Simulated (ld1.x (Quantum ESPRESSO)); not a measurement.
**An all-electron radial function and its pseudo partner (Pu)**

Columns: radius, all-electron u(r) and pseudo u(r) of the 6p shell (level -22.54 eV) of plutonium in the configuration [Xe] 4f14 5d10 5f6 6s2 6p6 6d0 7s2 7p0; LDA (PZ), scalar-relativistic, TM semilocal scheme, ld1.x (Quantum ESPRESSO) 7.5.

```tsv
r (bohr)	all-electron	pseudo
0.188	0.1293	0.0139
0.375	0.0080	0.0580
0.562	-0.4617	0.1405
0.750	-0.2447	0.2725
0.938	0.2137	0.4533
1.125	0.5877	0.6518
1.312	0.8024	0.8099
1.500	0.8816	0.8817
1.688	0.8691	0.8691
1.875	0.8050	0.8050
2.062	0.7164	0.7164
2.250	0.6201	0.6201
2.438	0.5264	0.5264
2.625	0.4411	0.4411
2.812	0.3658	0.3658
3.000	0.3007	0.3007
3.188	0.2457	0.2457
3.375	0.2000	0.2000
3.562	0.1621	0.1621
3.750	0.1309	0.1309
3.938	0.1053	0.1053
4.125	0.0847	0.0847
4.312	0.0680	0.0680
4.500	0.0544	0.0544
4.688	0.0435	0.0435
4.875	0.0347	0.0347
```

How many radial nodes do the two functions have?

The all-electron 6p function has n − l − 1 = 4 (the table is too coarse to show those close to the nucleus); the pseudo-wave has 0, since the states of the same l below it are removed with the core.

At about which radius was the pseudo-wave matched?

1.70 bohr. The columns agree to 0.0005 from 1.50 bohr on; several derivatives are matched, so the curves merge somewhat inside the radius.

Is the pseudo-wave norm-conserving?

Yes: the TM semilocal scheme keeps the norm inside the radius equal to the all-electron one, which fixes the energy derivative of the logarithmic derivative at the level.

Time and hardware: the calculation behind this took 4 s (wall time) on one thread (processor not recorded).
